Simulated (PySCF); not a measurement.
Here is a job for PySCF. The molecule is CH₂=CH–SiFClBr, with the bond between the second carbon and the last hydrogen stretched far beyond its equilibrium length.
```python
from pyscf import gto, scf, mcscf, mrpt
import numpy

mol = gto.M(
    atom='''
C    -2.854421   -1.020739    0.481907
C    -1.722364   -1.091222   -0.203426
Si   -0.107522   -0.339294    0.370401
F    -0.351429    0.399962    1.773858
Cl    1.381870   -1.654863    0.622371
Br    0.486789    1.301148   -0.965689
H    -2.913785   -0.514789    1.431573
H    -3.768796   -1.463966    0.121643
H    -1.711778   -2.328007   -2.488750
''',
    basis='sto-3g',
    charge=0,
    spin=0,
    verbose=3,
)

mf = scf.RHF(mol)
mf.kernel()
mc = mcscf.CASCI(mf, 6, 4)
mc.fix_spin_(ss=0.0)
mc.kernel()
occ = numpy.linalg.eigvalsh(mc.fcisolver.make_rdm1(mc.ci, mc.ncas, mc.nelecas))[::-1]
ss = mc.fcisolver.spin_square(mc.ci, mc.ncas, mc.nelecas)[0]
print('natural occupations', occ.round(4), ' <S^2>', round(ss, 4))
e2 = mrpt.NEVPT(mc).kernel()
print('E(NEVPT2) = %.10f' % (mc.e_tot + e2))
```

Question: What natural occupations of the active orbitals does CASCI(4,6)+NEVPT2/STO-3G (PySCF) give?

Answer: 2.00, 1.33, 0.67, 0.00, 0.00, 0.00

Question: What SCF-reference HOMO energy does CASCI(4,6)+NEVPT2/STO-3G give?

Answer: -6.17 eV

Question: What SCF-reference Mulliken (on the basis functions themselves) charges in atom order does CASCI(4,6)+NEVPT2/STO-3G give?

Answer: C1 -0.16, C2 -0.16, Si3 1.03, F4 -0.29, Cl5 -0.36, Br6 -0.21, H7 0.08, H8 0.09, H9 -0.02
